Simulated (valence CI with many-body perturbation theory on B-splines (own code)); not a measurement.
# Fl⁸³⁺: what each term of the Hamiltonian does

Calculated by relativistic CI+MBPT: three valence electrons over a frozen Dirac-Fock core [Ar] 3d10, a basis of 11 s, 11 p, 9 d, 7 f, 5 g, 2 h, 1 i functions for each j, with the one-electron correlation potential Σ1 (screened to all orders), the two-electron term Σ2, the three-electron term Σ3, Breit, model QED; selected single and double excitations, second order for the rest (own B-spline code, finite nucleus).

The last digits are not significant, and no measured levels were compared; by estimate large intervals hold to a few tenths of a per cent, small ones and those within an open d or f shell to about a per cent. The start configuration was taken from a lighter ion of the sequence.

Each rung adds one term. CI alone is the Dirac-Coulomb CI over the frozen core; QED comes last and gives the full result, which names the levels. Energies are above (4s^2 4p1/2) J=1/2 on the same rung, in eV.

Levels are named by their leading jj configuration (3d3/2^4 stands for four electrons in 3d with j = 3/2), which in mixed levels can hold well under half, so a name can repeat and another be missing. Letters in brackets count levels of one name in rising energy.

```
                     Level  CI alone
        (4s 4p1/2^2) J=1/2     215.3
        (4s^2 4p3/2) J=3/2    1084.2
(4s 4p1/2 4p3/2) J=3/2 [a]    1271.3
    (4s 4p1/2 4p3/2) J=5/2    1288.9
(4s 4p1/2 4p3/2) J=3/2 [b]    1309.1
    (4s 4p1/2 4p3/2) J=1/2    1312.5
        (4s^2 4d3/2) J=3/2    1405.3
     (4p1/2^2 4p3/2) J=3/2    1523.9
(4s 4p1/2 4d3/2) J=3/2 [a]    1575.1
        (4s^2 4d5/2) J=5/2    1592.3
    (4s 4p1/2 4d3/2) J=5/2    1592.5
    (4s 4p1/2 4d3/2) J=1/2    1617.1
(4s 4p1/2 4d3/2) J=3/2 [b]    1622.5
(4s 4p1/2 4d5/2) J=5/2 [a]    1781.1
    (4s 4p1/2 4d5/2) J=7/2    1795.8
(4s 4p1/2 4d5/2) J=5/2 [b]    1805.9
```

**Question.** What do these energies become with core correlation, Breit and QED?

**Answer.** (4s 4p1/2^2) J=1/2 215.7 (+0.38); (4s^2 4p3/2) J=3/2 1073.9 (-10.24); (4s 4p1/2 4p3/2) J=3/2 [a] 1262.1 (-9.24); (4s 4p1/2 4p3/2) J=5/2 1278.7 (-10.14); (4s 4p1/2 4p3/2) J=3/2 [b] 1298.5 (-10.63); (4s 4p1/2 4p3/2) J=1/2 1301.7 (-10.80); (4s^2 4d3/2) J=3/2 1390.8 (-14.48); (4p1/2^2 4p3/2) J=3/2 1513.5 (-10.38); (4s 4p1/2 4d3/2) J=3/2 [a] 1562.7 (-12.44); (4s^2 4d5/2) J=5/2 1576.2 (-16.19); (4s 4p1/2 4d3/2) J=5/2 1579.3 (-13.27); (4s 4p1/2 4d3/2) J=1/2 1603.1 (-13.97); (4s 4p1/2 4d3/2) J=3/2 [b] 1608.3 (-14.15); (4s 4p1/2 4d5/2) J=5/2 [a] 1765.9 (-15.14); (4s 4p1/2 4d5/2) J=7/2 1779.8 (-16.07); (4s 4p1/2 4d5/2) J=5/2 [b] 1790.1 (-15.82).

**Question.** How does the ionisation energy move along the ladder, and which term matters most?

**Answer.** CI alone 8221.2, + Σ1 8224.0, + Σ2 8224.6, + Σ3 8224.5, + Breit 8205.0, + QED 8203.0 eV. The largest step is Breit, -19.5 eV.

Cost: the run behind this took 83 s (wall time) on one thread of Intel Xeon 6975P-C (Granite Rapids). The host was shared, so the time is rough.
